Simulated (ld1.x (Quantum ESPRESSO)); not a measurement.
Transferability test, TM semilocal potential for manganese (Mn)

* Element: manganese
* Generator: ld1.x (Quantum ESPRESSO) 7.5
* Type: norm-conserving Troullier–Martins (semilocal form)
* Functional: Wu–Cohen
* Relativity: scalar-relativistic
* Frozen core: [Ar]
* Valence charge: 7
* Reference configuration: 3d5 4s1.5 4p0 (charge +0.5)
* Partial waves: 4s (bound): rc 2.35 bohr; 3d (bound): rc 1.90 bohr; 4p (bound, empty): rc 3.05 bohr
* Local potential: the p channel
* Core correction: Bessel-smoothed model core, default radius (core density twice the valence density)

Energies are relative to the spin-unpolarised reference configuration 3d5 4s1.5 4p0; without spin polarisation the order of configurations can differ from experiment.

| valence configuration | charge | ΔE all-electron (eV) | error AE − PS (meV) |
| --- | --- | --- | --- |
| 3d5 4s2 4p0 | 0 | -3.379 | -0.4 |
| 3d5 4s1 4p0 | +1 | 5.067 | -1.9 |
| 3d5 4s0 4p0 | +2 | 20.546 | -28 |
| 3d3 4s0 4p0 | +4 | 103.831 | -1169 |
| 3d6 4s0 4p0 | +1 | 3.370 | -208 |
| 3d5 4s0 4p2 | 0 | 4.629 | -4.1 |
| 3d6 4s1 4p0 | 0 | -3.743 | -120 |

Run time: the run behind this took 1.5 s (wall time) on one thread (processor not recorded).
